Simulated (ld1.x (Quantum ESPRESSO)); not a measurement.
Cl: TM pseudisation with LDA (PZ), scalar-relativistic reference atom.

ld1.x (Quantum ESPRESSO) 7.5 was run on this input:

```
&input
   title='Cl', zed=17., rel=1, dft='PZ', iswitch=3,
   config='[Ne] 3s2 3p5 3d-2',
   nld=3, rlderiv=0.70, eminld=-21.0, emaxld=5.0, deld=0.1
 /
 &inputp
   pseudotype=2, tm=.true., lloc=0,
   nlcc=.true., new_core_ps=.true., rcore=0.30,
   file_pseudopw='Cl.UPF', file_wfcaegen='ae.wfc', file_wfcncgen='nc.wfc', file_beta='beta', file_chi='chi'
 /
3
2P  2  1   6.00   0.00  0.35  0.35  0.0
3D  3  2  -2.00  -0.05  0.65  0.65  0.0
2S  1  0   2.00   0.00  0.60  0.60  0.0
 &test
   configts(1)='2s2 2p6 3s2 3p5'
 /
```

Command:

```bash
ld1.x < Cl.in > Cl.out
```

Resulting log (shortened: banner, matrices, multipoles, cross overlaps and the repeated all-electron block are left out):

```
[... start of the log left out ...]
     Exc  =     -53.423070 Ry,     -26.711535 Ha,    -726.857896 eV

     normalization and overlap integrals

     s(1S/1S) =  1.000000  <r> =   0.0912  <r2> =    0.0112  r(max) =   0.0596
     s(2S/2S) =  1.000000  <r> =   0.4460  <r2> =    0.2364  r(max) =   0.3649
     s(2P/2P) =  1.000000  <r> =   0.4077  <r2> =    0.2073  r(max) =   0.3025
     s(3S/3S) =  1.000000  <r> =   1.5362  <r2> =    2.7532  r(max) =   1.2735
     s(3P/3P) =  1.000000  <r> =   1.8450  <r2> =    4.1130  r(max) =   1.4252

     ------------------------ End of All-electron run ------------------------

     --------------------- Generating NC pseudopotential ---------------------

      Generating local pot.: lloc=0, matching radius rcloc =   0.6000

      Computing core charge for nlcc:

       r > 0.30 : true rho core
      Core charge pseudized with two Bessel functions
      Integrated core pseudo-charge :   7.21

      Wfc   2P  rcut= 0.347  Using Troullier-Martins method

      Wfc   3D  rcut= 0.648  Using Troullier-Martins method

     ------------------- End of pseudopotential generation -------------------

     Computing logarithmic derivative in   0.70332

 %%%%%%%%%%%%%%%%%%%%%%%%%%%%%%%%%%%%%%%%%%%%%%%%%%%%%%%%%%%%%%%%%%%%%%%%%%%%%%
     Error in routine run_pseudo (1):
     Errors in PS-KS equation
 %%%%%%%%%%%%%%%%%%%%%%%%%%%%%%%%%%%%%%%%%%%%%%%%%%%%%%%%%%%%%%%%%%%%%%%%%%%%%%

     stopping ...
```

The run stopped because the pseudo-atom solver did not find the valence states with the expected number of nodes, which is the usual sign of a ghost state.

The run took about 0.26 s on one core of a shared server CPU.
